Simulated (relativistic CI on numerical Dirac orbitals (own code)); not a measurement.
**What each ingredient does to the levels of Hs94+**

Base calculation: Dirac-Coulomb-Breit CI, separate exchange-only KLI orbitals for each configuration, a model potential for QED, unscaled Slater integrals.

Configurations in the expansion (outside the closed core [Ne]): 3s2 3p2, 3s2 3p 3d, 3s 3p3, 3s2 3d2, 3p4, 3s 3p2 3d, 3p2 3d2, 3s 3p 3d2, 3p3 3d, 3s2 3d 4s, 3s2 3p 4s, 3s2 3d 4p, 3s2 3p 4p, 3s 3p 3d 4s, 3p3 4s, 3s2 3p 4d. Levels of other configurations are missing.

Variants: (1) only the first 3 configurations. Shifts of the energy above 3s2 3p2 3P_0, in eV, for the lowest level and the first level of each name with at least 55 % of one term (blank where a level changes its place among those of its configuration and J or its character, or is not in the variant):

| Level | Base | Δ(1) |
| --- | --- | --- |
| 3s2 3p2 3P_0 | 0.00 | 0.00 |
| 3s2 3p2 3P_1 | 2425.83 | +0.04 |
| 3s2 3p2 1D_2 | 2438.58 | +0.66 |
| 3s2 3p 3d 3F°_2 | 2779.65 | -1.07 |
| 3s2 3p2 3P_2 | 4880.95 | +4.74 |
| 3s2 3p2 1S_0 | 4914.10 | +6.71 |
| 3s 3p3 3D°_3 | 5183.12 | -0.33 |
| 3s 3p3 3P°_0 | 5193.35 | +2.12 |
| 3s2 3p 3d 3P°_0 | 5293.67 | +1.20 |
| 3s 3p2 3d 5D_0 | 5494.82 |  |
| 3s2 3p 3d 3F°_4 | 5692.69 | +2.00 |
| 3s2 3p 3d 3D°_3 | 5740.60 | +3.22 |
| 3s2 3p 3d 1P°_1 | 5760.05 |  |
| 3s 3p2 3d 3G_5 | 5992.45 |  |

At this charge energies of transitions that change n are usually good to better than 1 %, and those within a shell (Δn = 0) to a few per cent.

Ionisation energy from the two ground configurations alone: base 17460.7 eV. The NIST ASD value (theoretical) is 17500 eV.

LS names give the leading component of a level, which can be under half, so a name can repeat, a term be missing and a line seem to break the LS rules.

Cost: of two timed runs behind this, the shorter needed 0.06 s of wall time and the longer 0.49 s, on one thread (processor not recorded).
